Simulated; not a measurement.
Start from `N[Si](N)(F)CF` and change one atom or group to get `N[SiH](F)CF`.

PBE0-D4/def2-TZVP geometries, multiplicity 1. Each molecule was computed in one conformer, which needn't be the lowest.

```
                                                                                  property  `N[Si](N)(F)CF`
                                                         LUMO energy (PBE/def2-TZVPP) / eV             0.00
                                                       HOMO–LUMO gap (PBE/def2-TZVPP) / eV             6.16
                                            size of the dipole moment (PBE/def2-TZVPP) / D             2.62
                                                         HOMO energy (PBE/def2-TZVPP) / eV            -6.17
ideal-gas entropy at 298 K and 1 bar (rigid rotor, harmonic PBE0-D4/def2-TZVP) / J/(mol·K)              374
                                        size of the dipole moment (ωB97M-V/def2-TZVPP) / D             2.70
```

Question: What does the change do to each property? (An estimate is asked.)

Answer: Computed: 
```tsv
property	`N[SiH](F)CF`	shift
LUMO energy (PBE/def2-TZVPP) / eV	-0.57	-0.57
HOMO–LUMO gap (PBE/def2-TZVPP) / eV	6.07	-0.09
size of the dipole moment (PBE/def2-TZVPP) / D	1.58	-1.04
HOMO energy (PBE/def2-TZVPP) / eV	-6.64	-0.47
ideal-gas entropy at 298 K and 1 bar (rigid rotor, harmonic PBE0-D4/def2-TZVP) / J/(mol·K)	342	-32
size of the dipole moment (ωB97M-V/def2-TZVPP) / D	1.65	-1.05
```

The zero-point energy changes by -47.4 kJ/mol with -6 modes. Dipoles are sizes alone; their direction can turn.

Positive LUMOs are unbound, so they and the gaps depend on the basis.

Wall times of runs on species here (10 to 12 atoms): PBE0-D4/def2-TZVPP single point (2 runs), 1.3 to 14 s each; B97M-V/def2-TZVPP single point (2 runs), 9 to 18 s each; wB97M-V/def2-TZVPP single point (2 runs), 4.2 to 35 s each; PBE0-D4/def2-TZVP relaxation (2 runs), 14 s to 2.9 min each; PBE0-D4/def2-TZVP vibrational analysis (2 runs), 2.3 to 5.9 min each. They ran on 4 threads of various Arm Neoverse and Intel Xeon processors (where recorded). Some hosts were shared, so the times are rough. The program was a development build.
